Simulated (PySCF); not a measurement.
Isomers of C6H16N2Si. Method used: PBE0-D3(BJ)/def2-SVP geometry optimisation, gas phase in PySCF. Energies are electronic, without zero-point or thermal terms, for one conformer each. No frequencies were run at this level. Point groups hold within 0.08 Å.

Task: Order them by energy at this level, lowest first, and give relative energies in kcal/mol.
A. `[CH3:1][N:2]([CH3:3])[SiH2:4][N:5]1[CH2:6][CH2:7][CH2:8][CH2:9]1` with C1–N2–Si4–N5 144°, N2–Si4–N5–C6 -61°, Si4–N5–C6–C7 -125°, N5–C6–C7–C8 -21°, C6–C7–C8–C9 -2°, C7–C8–C9–N5 25°
B. `[CH3:1][NH:2][SiH2:3][N:4]1[CH2:5][CH2:6][CH2:7][C@H:8]1[CH3:9]` with C1–N2–Si3–N4 -142°, N2–Si3–N4–C5 40°, Si3–N4–C5–C6 -143°, N4–C5–C6–C7 -39°, C5–C6–C7–C8 34°, C6–C7–C8–C9 -139°
C. `[CH2:1]=[CH:2][CH2:3][N:4]([CH3:5])[SiH2:6][N:7]([CH3:8])[CH3:9]` with C1–C2–C3–N4 122°, C2–C3–N4–C5 -67°, C3–N4–Si6–N7 -53°, N4–Si6–N7–C8 138°

Result: B (0.0), A (8.1), C (30.0).

As drawn, the lowest has an N–H bond, which the highest lacks; the highest has a C=C bond outside aromatic rings, which the lowest lacks.

| SMILES | E (Eh) | E rel (kcal/mol) | dipole (D) | point group | A, B, C (MHz) |
| --- | --- | --- | --- | --- | --- |
| CN[SiH2]N1CCC[C@H]1C | -636.44701 | 0.0 | 1.40 | C1 | 2492, 804.9, 657.9 |
| CN(C)[SiH2]N1CCCC1 | -636.43413 | 8.1 | 0.82 | C1 | 3009, 715.9, 701.8 |
| C=CCN(C)[SiH2]N(C)C | -636.39926 | 30.0 | 0.66 | C1 | 2004, 809.3, 672.2 |

Time and hardware: 3 timed runs behind this (PBE0-D3(BJ)/def2-SVP geometry optimisation; inputs of 25 atoms) took 4.9 to 6 min of wall time each, on one thread of Arm Neoverse V1. The hosts were shared with other jobs.
